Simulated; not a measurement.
Results at the PBE0-D4/def2-TZVP geometry: HOMO energy (PBE/def2-TZVPP) -4.37 eV; size of the dipole moment (B3LYP/def2-TZVPP) 7.46 D; size of the dipole moment (ωB97M-V/def2-TZVPP) 7.64 D.

Each molecule was computed in one conformer, which needn't be the lowest.

Problem. Which molecule gave them?
A. `C[P+](C)(C)[Ru-5]([C]#[O+])([C]#[O+])([C]#[O+])[C]#[O+]`
B. `CC[P+](CC)(CC)[In-]([F])([F])[F]`
C. `CC[P+](CC)(CC)[Ag-][O]C`
D. `C[O][Au-][P+](C)(C)C`

Solution. D. The others give `CC[P+](CC)(CC)[Ag-][O]C`: -3.96, 8.60, 8.81; `CC[P+](CC)(CC)[In-]([F])([F])[F]`: -6.97, 9.21, 9.16; `C[P+](C)(C)[Ru-5]([C]#[O+])([C]#[O+])([C]#[O+])[C]#[O+]`: -4.62, 5.39, 5.19.

B3LYP here is the variant with VWN-RPA as its local correlation; programs differ in this.

Wall times of runs on species here: PBE0-D4/def2-TZVP relaxation (4 runs), 19 to 39 s each. They ran on one NVIDIA H100 GPU, with 4 to 11 threads of AMD EPYC 7R13. Shared hosts and GPUs; development build.
